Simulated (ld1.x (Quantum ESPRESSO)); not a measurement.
Building the RRKJ potential for Au (Z = 79) (LDA (PZ), scalar-relativistic).

ld1.x (Quantum ESPRESSO) 7.5 was run on this input:

```
&input
   title='Au', zed=79., rel=1, dft='PZ', iswitch=3,
   config='[Xe] 4f14 5d10 6s1 6p0',
   nld=3, rlderiv=3.50, eminld=-3.0, emaxld=5.0, deld=0.02
 /
 &inputp
   pseudotype=2, tm=.false., lloc=-1, rcloc=2.00,
   nlcc=.true., new_core_ps=.true.,
   file_pseudopw='Au.UPF', file_wfcaegen='ae.wfc', file_wfcncgen='nc.wfc', file_beta='beta', file_chi='chi'
 /
3
6S  1  0   1.00   0.00  1.85  1.85  0.0
6P  2  1   0.00   0.00  3.20  3.20  0.0
5D  3  2  10.00   0.00  2.05  2.05  0.0
 &test
   configts(1)='5d10 6s1 6p0'
 /
```

Command:

```bash
ld1.x < Au.in > Au.out
```

Output (shortened: banner, matrices, multipoles, cross overlaps and the repeated all-electron block are left out):

```
[... start of the log left out ...]
     s(4P/4P) =  1.000000  <r> =   0.4339  <r2> =    0.2140  r(max) =   0.4038
     s(3D/3D) =  1.000000  <r> =   0.1677  <r2> =    0.0329  r(max) =   0.1378
     s(5S/5S) =  1.000000  <r> =   0.9257  <r2> =    0.9621  r(max) =   0.8441
     s(5P/5P) =  1.000000  <r> =   1.0720  <r2> =    1.3018  r(max) =   0.9565
     s(4D/4D) =  1.000000  <r> =   0.4586  <r2> =    0.2431  r(max) =   0.4088
     s(4F/4F) =  1.000000  <r> =   0.4987  <r2> =    0.3016  r(max) =   0.3746
     s(5D/5D) =  1.000000  <r> =   1.6216  <r2> =    3.1921  r(max) =   1.2129
     s(6S/6S) =  1.000000  <r> =   2.8367  <r2> =    9.2716  r(max) =   2.3234
     s(6P/6P) =  1.000000  <r> =   4.7661  <r2> =   27.5522  r(max) =   3.5098

     ------------------------ End of All-electron run ------------------------

     --------------------- Generating NC pseudopotential ---------------------

      Generating local potential from pseudized AE potential:
      Matching radius rcloc =   2.0000

      Local pseudo, rcloc= 2.025 Estimated cut-off energy=     6.19 Ry

      Computing core charge for nlcc:

       r > 1.03 : true rho core
      Core charge pseudized with two Bessel functions
      Integrated core pseudo-charge :  19.29
     Message from routine compute phi:
     negative determinant

      ld=   0.623786 f2ae  1.064297 faenor  0.146388
           0        1280        1279   100.03820345014880

 %%%%%%%%%%%%%%%%%%%%%%%%%%%%%%%%%%%%%%%%%%%%%%%%%%%%%%%%%%%%%%%%%%%%%%%%%%%%%%
     Error in routine compute_chi (1):
     n is too large
 %%%%%%%%%%%%%%%%%%%%%%%%%%%%%%%%%%%%%%%%%%%%%%%%%%%%%%%%%%%%%%%%%%%%%%%%%%%%%%

     stopping ...
```

The run stopped because the Bessel-function wave could not be built (negative determinant in compute_phi), and the routine for χ then failed on it.

The run took about 0.21 s on one core of a shared server CPU.
